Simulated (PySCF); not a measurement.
CHO₂ (SMILES O=[C-]O), charge -1, singlet, geometry from GFN2-xTB.

PySCF was given this input:
```python
from pyscf import gto, scf, cc

mol = gto.Mole()
mol.atom = '''
    O    -1.06017647   -0.42035133   -0.00039719
    C     0.00193940    0.63730099   -0.02155352
    O     1.13549551    0.10277181    0.01219052
    H    -0.61418871   -1.28316976    0.03497448
'''
mol.basis = 'def2-svp'
mol.charge = -1
mol.verbose = 4
mol.build()

mf = scf.RHF(mol)
mf.kernel()

mycc = cc.CCSD(mf, frozen=3)
mycc.kernel()
et = mycc.ccsd_t()
print('E(CCSD(T)) = %.10f' % (mycc.e_tot + et))
mf.analyze()
```

### Question
What does this run give for the SCF-reference HOMO-LUMO gap, MP2 correlation energy, SCF-reference HOMO energy?

### Answer

The SCF-reference HOMO-LUMO gap comes out as 13.75 eV, the MP2 correlation energy comes out as -0.4971 Eh and the SCF-reference HOMO energy is -2.40 eV. The LUMO is unbound, and def2-SVP has no diffuse functions, so the gap mostly reflects the small basis and would shrink with diffuse functions.
